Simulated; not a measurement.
Values are calculated unless marked as measured or tabulated.
At+, 84 electrons, occupied as [Xe] 4f14 5d10 6s1 6p4 7s1 (not the ground configuration).

Code: a radial shooting solver on a logarithmic mesh with Libxc functionals. Model: non-relativistic Kohn-Sham, PBE, spin-polarised, spherical densities, point nucleus; open shells are filled with parallel spins first (spin-orbit coupling, left out, can overturn this in heavy ions); relativity is left out, which matters for an element this heavy.

Energy parts (eV):
total: -578776.08
kinetic: 578648.73
electron-nucleus: -1374816.91
Hartree: 227830.59
exchange-correlation: -10438.49

Orbitals (lengths in bohr, moments of r in powers of bohr; r(90%) holds 90 % of the orbital's charge):
| orbital | occ. | eigenvalue (eV) | <r> | r(90%) |
|---|---|---|---|---|
| 1s up | 1 | -85170.03 | 0.01780 | 0.0316 |
| 1s down | 1 | -85169.95 | 0.01780 | 0.0316 |
| 2s up | 1 | -14492.80 | 0.07474 | 0.114 |
| 2s down | 1 | -14492.76 | 0.07474 | 0.114 |
| 2p up | 3 | -13977.87 | 0.06309 | 0.102 |
| 2p down | 3 | -13977.82 | 0.06309 | 0.102 |
| 3s up | 1 | -3526.856 | 0.1874 | 0.273 |
| 3s down | 1 | -3526.810 | 0.1874 | 0.273 |
| 3p up | 3 | -3279.748 | 0.1781 | 0.265 |
| 3p down | 3 | -3279.696 | 0.1781 | 0.265 |
| 3d up | 5 | -2818.412 | 0.1549 | 0.239 |
| 3d down | 5 | -2818.363 | 0.1549 | 0.239 |
| 4s up | 1 | -826.4471 | 0.4065 | 0.580 |
| 4s down | 1 | -826.3615 | 0.4065 | 0.580 |
| 4p up | 3 | -716.2144 | 0.4080 | 0.589 |
| 4p down | 3 | -716.1234 | 0.4080 | 0.589 |
| 4d up | 5 | -512.0199 | 0.4093 | 0.606 |
| 4d down | 5 | -511.9240 | 0.4092 | 0.606 |
| 4f up | 7 | -233.1081 | 0.4095 | 0.641 |
| 4f down | 7 | -233.0060 | 0.4094 | 0.641 |
| 5s up | 1 | -162.4653 | 0.8804 | 1.25 |
| 5s down | 1 | -162.2216 | 0.8799 | 1.25 |
| 5p up | 3 | -123.5741 | 0.9339 | 1.34 |
| 5p down | 3 | -123.3021 | 0.9326 | 1.33 |
| 5d up | 5 | -58.6157 | 1.105 | 1.63 |
| 5d down | 5 | -58.1194 | 1.097 | 1.62 |
| 6s up | 1 | -27.9331 | 2.104 | 3.00 |
| 6s down | 0 | -25.6188 | 2.102 | 3.01 |
| 6p up | 3 | -18.7499 | 2.419 | 3.49 |
| 6p down | 1 | -16.4313 | 2.451 | 3.57 |
| 6d up | 0 | -6.8794 | 3.702 | 5.57 |
| 7s up | 1 | -6.7417 | 5.049 | 7.17 |
| 6d down | 0 | -5.2368 | 3.919 | 5.88 |
| 7p up | 0 | -4.7525 | 6.052 | 8.63 |

The highest occupied level is 7s up at -6.742 eV. The configuration is held as typed, so some empty levels lie below it. Virial ratio -V/T = 2.00022.

Timing: the calculation behind this took 0.4 s of wall time on one thread (processor not recorded).
